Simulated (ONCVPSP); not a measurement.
Transferability test, ONCV potential for Be (Z = 4)

Be (Z = 4), optimised norm-conserving Vanderbilt (ONCV), made with ONCVPSP 4.0.1 (BLYP, scalar-relativistic). Core [He], reference 2s2. Waves: 2s: rc 1.80 bohr, ncon 5, nbas 8, qcut 3.9 1/bohr, 2 projectors, debl 2.5 Ha; p scattering state at 0.12 Ha: rc 1.35 bohr, ncon 3, nbas 7, qcut 6.5 1/bohr, 2 projectors, debl 3 Ha; d scattering state at 0.02 Ha: rc 1.70 bohr, ncon 4, nbas 9, qcut 6.6 1/bohr, 2 projectors, debl 1.1 Ha. Local part: polynomial inside 1.00 bohr (lpopt 4, dvloc0 0 Ha). Core correction: Teter function, fcfact 5.25, rcfact 1.1.

Energies are relative to the spin-unpolarised reference configuration 2s2; without spin polarisation the order of configurations can differ from experiment.

```tsv
valence configuration	charge	ΔE all-electron (eV)	error AE − PS (meV)
2s1	+1	9.439	+19
2s1.5	+0.5	3.695	+2.7
2s1 2p1	0	3.569	+9.9
2s0 2p2	0	7.183	+41
```

Levels in the configuration 2s1.5:

```
level  all-electron (eV)  pseudo (eV)
   2s             -9.381       -9.367
```

Time and hardware: the ONCVPSP run behind this took 2.6 s of wall time on one thread (processor not recorded).
